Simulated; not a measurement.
C₁₀H₁₅Br₃Zr⁺, that is ZrCp*Br3 with one electron fewer. Total charge 1; doublet. Geometry PBE-D4/def2-SVP, that of the neutral singlet; atoms count from 1.

| atom | x (Å) | y (Å) | z (Å) |
| --- | --- | --- | --- |
| Zr1 | 1.657 | 0.264 | -0.831 |
| C2 | -1.647 | -0.074 | -2.207 |
| C3 | -0.830 | -0.047 | -0.951 |
| C4 | -0.293 | -1.195 | -0.271 |
| C5 | -0.361 | -2.612 | -0.761 |
| C6 | 0.254 | -0.755 | 0.983 |
| C7 | 0.791 | -1.633 | 2.073 |
| C8 | 0.072 | 0.669 | 1.071 |
| C9 | 0.393 | 1.515 | 2.267 |
| C10 | -0.590 | 1.107 | -0.128 |
| C11 | -1.025 | 2.509 | -0.439 |
| H12 | -2.720 | -0.222 | -1.954 |
| H13 | -1.345 | -0.896 | -2.883 |
| H14 | -1.564 | 0.870 | -2.778 |
| H15 | 0.448 | -3.232 | -0.331 |
| H16 | -0.279 | -2.670 | -1.864 |
| H17 | -1.330 | -3.078 | -0.478 |
| H18 | 1.582 | -1.129 | 2.662 |
| H19 | -0.024 | -1.906 | 2.778 |
| H20 | 1.222 | -2.570 | 1.674 |
| H21 | 1.295 | 1.157 | 2.800 |
| H22 | -0.450 | 1.490 | 2.990 |
| H23 | 0.570 | 2.572 | 1.990 |
| H24 | -0.391 | 3.258 | 0.072 |
| H25 | -2.074 | 2.674 | -0.111 |
| H26 | -0.984 | 2.720 | -1.526 |
| Br27 | 3.326 | -1.575 | -0.339 |
| Br28 | 2.780 | 2.430 | -0.153 |
| Br29 | 1.517 | 0.359 | -3.355 |

In the def2 sets Zr takes a core potential; there is no spin–orbit coupling. Single mean-field runs in def2-TZVP are fitted with def2-universal-jkfit.

Estimate the Mulliken populations from the PBE0/def2-TZVP orbitals of the program.


| atom | charge (e) | spin (α − β) | d electrons |
| --- | --- | --- | --- |
| Zr1 | 0.82 | 0.05 | 2.11 |
| C2 | -0.33 | 0.00 | – |
| C3 | -0.10 | 0.36 | – |
| C4 | 0.12 | -0.08 | – |
| C5 | -0.39 | 0.00 | – |
| C6 | -0.03 | 0.23 | – |
| C7 | -0.35 | 0.00 | – |
| C8 | -0.02 | 0.21 | – |
| C9 | -0.35 | 0.00 | – |
| C10 | 0.11 | -0.06 | – |
| C11 | -0.39 | 0.00 | – |
| H12 | 0.19 | 0.03 | – |
| H13 | 0.17 | 0.01 | – |
| H14 | 0.17 | 0.01 | – |
| H15 | 0.17 | 0.00 | – |
| H16 | 0.17 | 0.00 | – |
| H17 | 0.18 | 0.00 | – |
| H18 | 0.17 | 0.01 | – |
| H19 | 0.19 | 0.02 | – |
| H20 | 0.17 | 0.01 | – |
| H21 | 0.17 | 0.01 | – |
| H22 | 0.19 | 0.02 | – |
| H23 | 0.17 | 0.01 | – |
| H24 | 0.17 | 0.00 | – |
| H25 | 0.18 | 0.00 | – |
| H26 | 0.17 | 0.00 | – |
| Br27 | -0.26 | 0.03 | – |
| Br28 | -0.26 | 0.03 | – |
| Br29 | -0.21 | 0.12 | – |
Mulliken values depend strongly on the basis.

Where does the spin sit?

Summed by element: Zr 0.05, C 0.67, H 0.11, Br 0.18, of 1 unpaired in all. Largest on single atoms: C3 0.36, C6 0.23, C8 0.21.

And the Mayer bond orders between heavy atoms (over 0.3)?

Zr1–Br27 1.19 (2.53 Å); Zr1–Br28 1.19 (2.53 Å); Zr1–Br29 1.21 (2.53 Å); C2–C3 1.10 (1.50 Å); C3–C4 1.01 (1.44 Å); C3–C10 1.00 (1.44 Å); C4–C5 1.03 (1.50 Å); C4–C6 1.21 (1.44 Å); C6–C7 1.08 (1.50 Å); C6–C8 0.94 (1.44 Å); C8–C9 1.08 (1.50 Å); C8–C10 1.22 (1.44 Å); C10–C11 1.03 (1.50 Å).
